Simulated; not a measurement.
Task: Method: scalar-relativistic Kohn-Sham, LDA (Slater exchange, Perdew-Wang correlation), spin-polarised, spherical densities, finite nucleus; open shells are filled with parallel spins first (spin-orbit coupling, left out, can overturn this in heavy ions); Fermi nuclear charge, rms radius of each element as measured or else 0.836 A^(1/3) + 0.57 fm; computed with a radial shooting solver on a logarithmic mesh with Libxc functionals. Response by self-consistent Sternheimer equations with the Hartree and adiabatic LDA kernel, the relativistic mass of each level held fixed and spin-orbit coupling left out. For heavy and open-shell atoms this level of theory can miss by tens of per cent. Rank Ba+, No+, Sm+, F3+, K2+, Ar, Ir+, Re, U (NIST ground configurations) by static dipole polarisability, largest first.

Result: U 145.8, Ba+ 110.6, Sm+ 75.16, Re 58.93, No+ 41.62, Ir+ 23.75, Ar 12.03, K2+ 4.001, F3+ 0.9295 bohr^3.

Run times: 9 timed runs behind this took 0.27 to 4.1 s of wall time each (median 2 s), on one thread (processor not recorded).
